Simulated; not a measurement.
Isolated molecules relaxed with PBE0-D4/def2-TZVP; ΔE leaves out vibrations. CCSD(T)/CBS adds triple-zeta CCSD(T) − MP2 to the extrapolated MP2 energy (def2 sets, frozen cores). This one scheme is used for every species, atoms too. Functionals use def2-TZVPP. B3LYP here is the variant with VWN-RPA as its local correlation; programs differ in this. HSE06 is defined as in plane-wave codes. No spin–orbit coupling; open shells (•) take unrestricted orbitals. Spin–orbit coupling would lower the free atoms: a little for B, C, Cl; clearly for Br. Bonds to Br are less sure, by a few kJ/mol each and by 10 to 20 or more in all where they break to atoms, as the def2 sets lack core-valence functions. Scalar relativity is left out up to krypton. One conformer a species, not always the lowest.

Consider the atomization: `CCB(Cl)Br` → B• + Br• + 2 C• + Cl• + 5 H•.

```csv
level,ΔE (kcal/mol)
PBE-D4,919.7
B3LYP-D4,897.0
r2SCAN,906.3
HSE06,905.5
HF/def2-TZVPP,686.9
CCSD(T)/def2-TZVPP,878.2
MP2/def2-QZVPP,908.9
HF/CBS(def2),687.1
```

Question: What does CCSD(T)/CBS give? (Best estimate.)

Answer: Computed: +898.7 kcal/mol. The listed levels differ from it by 21.0, -1.7, 7.6, 6.8, -211.8, -20.5, 10.2, -211.6 kcal/mol.

Largest T1 diagnostic among the species: 0.014.

Leaving LDA and LC-ωPBE aside and taking each functional with its dispersion term where it has one, the values, not all of them listed here, spread over 41.3 kcal/mol, from BHLYP-D4 to PBE-D4. LDA lies +110.8 kcal/mol from PBE without D4, its usual overbinding. The D4 term adds +9.3 kcal/mol with B3LYP and +4.8 kcal/mol with PBE0; it sums over pairs of atoms, weighted by their polarisabilities, and B3LYP, whose exchange is more repulsive, gets the larger term. In def2-TZVPP, CCSD(T) changes the Hartree–Fock value by +191.2 kcal/mol (the triples alone add +13.1 kcal/mol) and MP2 changes it by +210.2 kcal/mol; breaking electron pairs costs correlation energy, which Hartree–Fock lacks.

For atomizations the MP2-based limit and the directly extrapolated one differ by several kJ/mol either way, and by 10 to 25 for some Ge, Se and Sn compounds, so smaller differences from it don't rank the levels.

Wall times of runs on species here (10 atoms): PBE-D4/def2-TZVPP single point, 2.9 s; BHLYP-D4/def2-TZVPP single point, 4 s; B3LYP-D4/def2-TZVPP single point, 6 s; MP2/def2-QZVPP single point, 23 s; PBE0-D4/def2-TZVP vibrational analysis, 2.9 min; CCSD(T)/def2-TZVPP single point, 3.6 min. They ran on 4 threads (processor not recorded). The program was a development build.
